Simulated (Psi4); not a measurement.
H₂Al₂F₄, singlet, geometry from GFN2-xTB (such geometries of metal compounds can be far from the true shape); Psi4 with MP2/def2-TZVP.

Here is a job for Psi4.
```
memory 2 GB

molecule {
0 1
  Al    1.26903139    0.00083624   -0.00193853
  Al   -1.26903139   -0.00083624    0.00193853
  H    -0.00079798    1.21336250    0.00103382
  F     2.03250066    0.00011001    1.43973092
  F     2.02809100    0.00256577   -1.44593373
  H     0.00079798   -1.21336250   -0.00103382
  F    -2.02809100   -0.00256577    1.44593373
  F    -2.03250066   -0.00011001   -1.43973092
}

set basis def2-tzvp
set freeze_core true

energy('mp2')
print_variables()
```

Task: Predict the main parts of the log of this Psi4 run.

Result: 
```
    SCF Algorithm Type (re)set to DF.

   => Loading Basis Set <=

    Name: DEF2-TZVP
    Role: ORBITAL
    Keyword: BASIS

         ---------------------------------------------------------
                                   SCF
               by Justin Turney, Rob Parrish, Andy Simmonett
                          and Daniel G. A. Smith
                              RHF Reference
         ---------------------------------------------------------

  ==> Geometry <==

    Molecular point group: ci
    Full point group: Ci

    Geometry (in Angstrom), charge = 0, multiplicity = 1:

       Center              X                  Y                   Z               Mass
    ------------   -----------------  -----------------  -----------------  -----------------
         AL           1.269031390000     0.000836240000    -0.001938530000    26.981538530000
         AL          -1.269031390000    -0.000836240000     0.001938530000    26.981538530000
         H           -0.000797980000     1.213362500000     0.001033820000     1.007825032230
         F            2.032500660000     0.000110010000     1.439730920000    18.998403162730
         F            2.028091000000     0.002565770000    -1.445933730000    18.998403162730
         H            0.000797980000    -1.213362500000    -0.001033820000     1.007825032230
         F           -2.028091000000    -0.002565770000     1.445933730000    18.998403162730
         F           -2.032500660000    -0.000110010000    -1.439730920000    18.998403162730

  Running in ci symmetry.

  Rotational constants: A =      0.10460  B =      0.04182  C =      0.03019 [cm^-1]
  Rotational constants: A =   3135.71092  B =   1253.64918  C =    905.11298 [MHz]
  Nuclear repulsion =  353.490372605900006

  Charge       = 0
  Multiplicity = 1
  Electrons    = 64
  Nalpha       = 32
  Nbeta        = 32

  ==> Algorithm <==

  SCF Algorithm Type is DF.
  DIIS enabled.
  MOM disabled.
  Fractional occupation disabled.
  Guess Type is SAD.
  Energy threshold   = 1.00e-08
  Density threshold  = 1.00e-08
  Integral threshold = 1.00e-12

  ==> Primary Basis <==

  Basis Set: DEF2-TZVP
    Blend: DEF2-TZVP
    Number of shells: 78
    Number of basis functions: 210
    Number of Cartesian functions: 240
    Spherical Harmonics?: true
    Max angular momentum: 3

   => Loading Basis Set <=

    Name: (DEF2-TZVP AUX)
    Role: JKFIT
    Keyword: DF_BASIS_SCF

  ==> Integral Setup <==

  SCF_SUBTYPE=INCORE selected. In-core MEM_DF algorithm will be used.
  Using in-core AOs.

  ==> MemDFJK: Density-Fitted J/K Matrices <==

    J tasked:                   Yes
    K tasked:                   Yes
    wK tasked:                   No
    Algorithm:                 Core
    Schwarz Cutoff:           1E-12
    Mask sparsity (%):      17.1020
    Fitting Condition:        1E-10

   => Auxiliary Basis Set <=

  Basis Set: (DEF2-TZVP AUX)
    Blend: DEF2-UNIVERSAL-JKFIT
    Number of shells: 188
    Number of basis functions: 600
    Number of Cartesian functions: 722
    Spherical Harmonics?: true
    Max angular momentum: 4

  Minimum eigenvalue in the overlap matrix is 2.9962076520E-03.
  Reciprocal condition number of the overlap matrix is 6.0396469506E-04.
    Using symmetric orthogonalization.

  ==> Pre-Iterations <==

  SCF Guess: Superposition of Atomic Densities via on-the-fly atomic UHF (no occupation information).

   -------------------------
    Irrep   Nso     Nmo
   -------------------------
     Ag       105     105
     Au       105     105
   -------------------------
    Total     210     210
   -------------------------

  ==> Iterations <==

                           Total Energy        Delta E     RMS |[F,P]|

   @DF-RHF iter SAD:  -881.45197850956072   -8.81452e+02   0.00000e+00
   @DF-RHF iter   1:  -883.10535969371563   -1.65338e+00   4.97891e-03 ADIIS/DIIS
   @DF-RHF iter   2:  -883.21232601329905   -1.06966e-01   3.61281e-03 ADIIS/DIIS
[...]

  ==> Post-Iterations <==

    Orbital Energies [Eh]
    ---------------------

    Doubly Occupied:

[...]
    Virtual:

[...]
     105Au    58.891888

    Final Occupation by Irrep:
             Ag    Au
    DOCC [    16,   16 ]
    NA   [    16,   16 ]
    NB   [    16,   16 ]

  @DF-RHF Final Energy:  -883.28665160283549

   => Energetics <=

    Nuclear Repulsion Energy =            353.4903726059000064
    One-Electron Energy =               -1938.9332750649482477
    Two-Electron Energy =                 702.1562508562126368
    Total Energy =                       -883.2866516028354908

Computation Completed

Properties will be evaluated at   0.000000,   0.000000,   0.000000 [a0]

Properties computed using the SCF density matrix

 Multipole Moments:

 ------------------------------------------------------------------------------------
     Multipole            Electronic (a.u.)      Nuclear  (a.u.)        Total (a.u.)
 ------------------------------------------------------------------------------------

 L = 1.  Multiply by 2.5417464519 to convert [e a0] to [Debye]
 Dipole X            :          0.0000000           -0.0000000           -0.0000000
 Dipole Y            :          0.0000000            0.0000000            0.0000000
 Dipole Z            :          0.0000000            0.0000000            0.0000000
 Magnitude           :                                                    0.0000000

 ------------------------------------------------------------------------------------

  //>>>>>>>>>>>>>>>>>>>>>>>>>>>>>>>>>>>//
  //               DFMP2               //
  //<<<<<<<<<<<<<<<<<<<<<<<<<<<<<<<<<<<//

   => Loading Basis Set <=

    Name: (DEF2-TZVP AUX)
    Role: RIFIT
    Keyword: DF_BASIS_MP2

	 --------------------------------------------------------
	                          DF-MP2
	      2nd-Order Density-Fitted Moller-Plesset Theory

	        Rob Parrish, Justin Turney, Andy Simmonett,
	           Ed Hohenstein, and C. David Sherrill
	 --------------------------------------------------------

   => Auxiliary Basis Set <=

  Basis Set: (DEF2-TZVP AUX)
    Blend: DEF2-TZVP-RI
    Number of shells: 160
    Number of basis functions: 560
    Number of Cartesian functions: 704
    Spherical Harmonics?: true
    Max angular momentum: 4

	 --------------------------------------------------------
	                 NBF =   210, NAUX =   560
	 --------------------------------------------------------
	   CLASS    FOCC     OCC    AOCC    AVIR     VIR    FVIR
	   PAIRS      14      32      18     178     178       0
	 --------------------------------------------------------

	-----------------------------------------------------------
	 ==================> DF-MP2 Energies <====================
	-----------------------------------------------------------
	 Reference Energy          =    -883.2866516028354908 [Eh]
	 Singles Energy            =      -0.0000000000000000 [Eh]
	 Same-Spin Energy          =      -0.2972312024051046 [Eh]
	 Opposite-Spin Energy      =      -0.8668563940022054 [Eh]
	 Correlation Energy        =      -1.1640875964073101 [Eh]
	 Total Energy              =    -884.4507391992427756 [Eh]
	-----------------------------------------------------------
	 ================> DF-SCS-MP2 Energies <==================
	-----------------------------------------------------------
	 SCS Same-Spin Scale       =       0.3333333333333333 [-]
	 SCS Opposite-Spin Scale   =       1.2000000000000000 [-]
	 SCS Same-Spin Energy      =      -0.0990770674683682 [Eh]
	 SCS Opposite-Spin Energy  =      -1.0402276728026465 [Eh]
	 SCS Correlation Energy    =      -1.1393047402710148 [Eh]
	 SCS Total Energy          =    -884.4259563431064635 [Eh]
	-----------------------------------------------------------

  Variable Map:
  ----------------------------------------------------------------------------
[...]
  Array Variable Map:
  ----------------------------------------------------------------------------
[...]
[...]
```
